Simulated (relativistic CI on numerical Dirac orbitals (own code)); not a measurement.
# Hyperfine structure of Pa8+, mass number 231

Computed by Dirac-Coulomb-Breit CI, orbitals from a KLI potential per configuration, a model potential for QED, unscaled Slater integrals (own radial code, finite nucleus).

Configuration list (outside the closed core [Xe] 4f14 5d10): 6s2.6p3, 6s2.6p2.5f, 6s.6p4, 6s2.6p2.6d, 6p5, 6s2.6p.5f.6d, 6s.6p3.6d, 6s2.6p2.6f, 6s2.6p2.7s, 6s.6p3.5f, 6s2.6p.5f.7s, 6s.6p2.5f2, 6s2.6p2.6g, 6s2.6p.5f2, 6s2.5f3, 6s2.5f2.6d, 6s.6p.5f2.6d, 6s2.5f2.6f, 6s2.5f2.7s. Double excitations out of closed p, d and f shells are left out; levels of such configurations are missing from the list, as are those of other unlisted configurations, and high levels can miss mixing partners.

Nuclear spin I = 3/2, μ = 1.99 μN, Q = -1.72 b (tables of Stone and Pyykkö). The electronic factors are computed for point nuclear moments, without core polarisation or the Bohr-Weisskopf and QED corrections.

| Level | E (cm⁻¹) | A (MHz) | B (MHz) |
| --- | --- | --- | --- |
| 6s2.6p3 2D°_5/2 | 84450.4 | 19320 | 2440 |
| 6s2.6p3 2P°_1/2 | 104697.7 | 93310 |  |
| 6s2.6p2.5f 2G°_7/2 | 172182.3 | 12400 | 6030 |
| 6s2.6p2.5f 4D°_7/2 | 180712.0 | -3332 | 1750 |
| 6s2.6p2.5f 4G°_9/2 | 181002.5 | 6799 | -3020 |
| 6s2.6p2.5f 4F°_3/2 | 182086.8 | 21630 | 3750 |

Levels with J = 0, under 50 % of one LS term, or S terms without an open s electron are left out. Small factors come from cancelling terms and can be off by tens of per cent or more.

At this charge configurations can still be misplaced by up to about 7 % of their energy. Levels and lines within the n = 5 or 6 shells can be off by up to 10 % or somewhat more, and those that change n by about 2 %, since core polarisation is missing. Levels that differ in their count of f electrons can be misplaced by several ten thousand cm⁻¹, since the correlation energy of f electrons is missing or only estimated; rates across such gaps can be off by orders of magnitude.

**Question.** Give the hyperfine levels of 6s2.6p3 2P°_1/2 relative to its centre of gravity.

**Answer.** With K = F(F + 1) − I(I + 1) − J(J + 1), E = AK/2: F = 1: -116600, F = 2: 69980 MHz.

LS names give the leading component of a level, which can be under half, so a name can repeat, a term be missing and a line seem to break the LS rules.

The run behind this took 3.7 s of wall time on one thread of Intel Xeon Platinum 8375C (Ice Lake). The host was shared, so the time is rough.
